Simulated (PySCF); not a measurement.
## Radial density of Cf⁶¹⁺ (californium, charge +61)

BP86, [Kr] 4d1, 2D determinant. Computed with PySCF 2.14 in an even-tempered Gaussian basis (18 s from 9.5 bohr⁻², ratio 2.5; 14 p from 12 bohr⁻², ratio 2.5; 8 d from 12 bohr⁻², ratio 2.5; 4 f from 50 bohr⁻², ratio 2.7; 3 g from 75 bohr⁻², ratio 2.7), with the spin-free X2C one-electron Hamiltonian (Gaussian nucleus).

| r (bohr) | 4πr²ρ (e/bohr) | 4πr²(ρα − ρβ) |
| --- | --- | --- |
| 0.0110 | 136.9 | 0.0019 |
| 0.0186 | 131.6 | 0.0296 |
| 0.0312 | 186.9 | 0.2577 |
| 0.0525 | 164.0 | 1.2568 |
| 0.0884 | 160.7 | 1.9568 |
| 0.149 | 123.5 | -0.0025 |
| 0.250 | 54.70 | 4.6279 |
| 0.421 | 11.33 | 1.2428 |
| 0.707 | 0.03842 | 0.0071 |

Densities and radii are taken from the X2C orbitals without a picture-change correction, which distorts them close to the nucleus.

Spin-orbit coupling, absent here, splits the open shell strongly.

(1) Where is the radial spin density 4πr²(ρα − ρβ) most negative, and why is it negative at all?

## Answers

(1) Around r = 0.149 bohr, down to -0.0025 e/bohr: exchange with the open shell polarises the paired shells in an unrestricted calculation.
